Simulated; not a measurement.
Values are calculated unless marked as measured or tabulated.
Correlation energies from several functionals, in hartree. Species: Ne [Ne]; Au+ [Xe] 4f14 5d10; Eu [Xe] 4f7 6s2. Code: a radial shooting solver on a logarithmic mesh with Libxc functionals. Model: non-relativistic Kohn-Sham, PBE, spin-polarised, spherical densities, point nucleus. Every spin shell is full or empty, so the densities are truly spherical. Functionals are evaluated on that one density, not self-consistently.

| functional | Ne | Au+ | Eu |
|---|---|---|---|
| PW92 | -0.74030 | -8.1735 | -6.1731 |
| Wigner | -0.51481 | -4.2345 | -3.2905 |
| Chachiyo | -0.72476 | -8.0836 | -6.0897 |
| LYP | -0.38302 | -4.2628 | -3.2452 |
| P86 | -0.38520 | -5.4045 | -3.9854 |
| AM05 | -0.66533 | -7.7022 | -5.7796 |
| OP (B88) | -0.37738 | -4.1844 | -3.1549 |
| TPSS | -0.35036 | -4.8136 | -3.5245 |
| revTPSS | -0.36123 | -4.8533 | -3.5633 |
| r2SCAN | -0.34622 | -4.8593 | -3.5850 |
| Tao-Mo | -0.31120 | -4.7083 | -3.4254 |

Time and hardware: 3 timed runs behind this took 0.16 to 0.4 s of wall time each, on one thread (processor not recorded).
